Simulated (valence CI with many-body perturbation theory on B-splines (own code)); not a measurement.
## Cn CVII: key properties

Computed by configuration interaction combined with many-body perturbation theory (CI+MBPT): four valence electrons over a frozen Dirac-Fock core [He], radial functions for each j: 11 s, 11 p, 9 d, 7 f, 5 g, 2 h, 1 i, with the one-electron correlation potential Σ1, the two-electron term Σ2, the three-electron term Σ3, Breit, model QED; selected CI, second order for the rest (own B-spline code, finite nucleus).

The last digits are not significant, and no measured levels were compared; by estimate large intervals hold to a few tenths of a per cent, small ones and those within an open d or f shell to about a per cent. Among the levels kept, up to 270 cm⁻¹ of a level comes from second order outside the variational space, and about a tenth of that is noise between levels of different J, which matters for small intervals. The start configuration was taken from a lighter ion of the sequence.

Levels are named by their leading jj configuration (3d3/2^4 stands for four electrons in 3d with j = 3/2), which in mixed levels can hold well under half, so a name can repeat and another be missing.

Rates and lifetimes use the calculated energies. Strong lines usually hold to 10 to 20 %, long lifetimes can be off by a factor of two.

**Question.** What is the ground level?

**Answer.** (2s^2 2p1/2^2) J=0, composition 67 % 2s²2p² ³P + 33 % 2s²2p² ¹S.

**Question.** Where does the other parity begin?

**Answer.** At (2s 2p1/2^2 2p3/2) J=2, 11764 eV.

**Question.** What are the static dipole polarisabilities of the lowest levels?

**Answer.** (2s^2 2p1/2^2) J=0 4.40e-06 bohr³, of which the core gives 2.24e-08.

**Question.** Name the longest-lived excited levels whose lifetime is computed, and their main decay.

**Answer.** (2s 2p1/2^2 2p3/2) J=2 at 11764 eV lives 7.89 ps, mostly by M2 to (2s^2 2p1/2^2) J=0; (2s^2 2p1/2 2p3/2) J=2 at 11230 eV lives 3.85 ps, mostly by E2 to (2s^2 2p1/2^2) J=0.

**Question.** Among levels below 39280 eV, which E1 lines absorb most strongly from the ground level?

**Answer.** to (2s^2 2p1/2 3d3/2) J=1 at 0.03630 nm, f = 0.750; to (2s 2p1/2^2 2p3/2) J=1 at 0.1039 nm, f = 0.608; to (2s 2p1/2^2 3p1/2) J=1 at 0.03974 nm, f = 0.278.

Timing: the run behind this needed 3 min on one thread of Arm Neoverse V1. The host was shared with other jobs.
